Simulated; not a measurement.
Species: Rn43+. Configuration: [Kr] 4d7. Method: Dirac Kohn-Sham, exchange-only PBE, spin-unpolarised, spherical densities, finite nucleus; open shells fill j = l - 1/2 first; Fermi nuclear charge, rms radius 5.6915 fm; computed with a radial shooting solver on a logarithmic mesh with Libxc functionals.

Radial electron density D(r) = 4 pi r^2 rho(r):

| r (bohr) | D(r) (e/bohr) |
|---|---|
| 0.001429 | 26.16 |
| 0.001611 | 30.58 |
| 0.001831 | 35.95 |
| 0.002081 | 42.05 |
| 0.002365 | 48.88 |
| 0.002688 | 56.45 |
| 0.003055 | 64.69 |
| 0.003472 | 73.50 |
| 0.003946 | 82.71 |
| 0.004485 | 92.06 |
| 0.005097 | 101.2 |
| 0.005793 | 109.8 |
| 0.006584 | 117.3 |
| 0.007483 | 123.3 |
| 0.008505 | 127.3 |
| 0.009666 | 129.0 |
| 0.01099 | 128.4 |
| 0.01239 | 126.0 |
| 0.01408 | 122.1 |
| 0.016 | 117.9 |
| 0.01819 | 114.7 |
| 0.02067 | 114.1 |
| 0.02349 | 117.3 |
| 0.0267 | 124.7 |
| 0.03035 | 135.5 |
| 0.03449 | 147.6 |
| 0.0392 | 158.0 |
| 0.04455 | 163.5 |
| 0.05063 | 161.9 |
| 0.05755 | 153.6 |
| 0.06541 | 141.9 |
| 0.07434 | 132.1 |
| 0.08449 | 129.3 |
| 0.09526 | 134.2 |
| 0.1083 | 144.0 |
| 0.1231 | 150.4 |
| 0.1399 | 145.5 |
| 0.159 | 126.6 |
| 0.1807 | 99.28 |
| 0.2053 | 74.75 |
| 0.2334 | 61.96 |
| 0.2652 | 61.36 |
| 0.3015 | 64.83 |
| 0.3426 | 62.66 |
| 0.3894 | 51.10 |
| 0.4426 | 34.00 |
| 0.503 | 18.12 |
| 0.5717 | 7.605 |
| 0.6498 | 2.463 |
| 0.7326 | 0.6593 |
| 0.8327 | 0.1186 |
| 0.9464 | 0.01492 |
| 1.076 | 0.001258 |

D(r) has 4 maxima, at r = 0.00998, 0.0464, 0.125, 0.311 bohr, and minima at 0.0199, 0.0825, 0.249 bohr, inside which lie 2.05, 11.02, 29.21 electrons.

Cost: the run behind this took 0.09 s of wall time on one thread (processor not recorded).
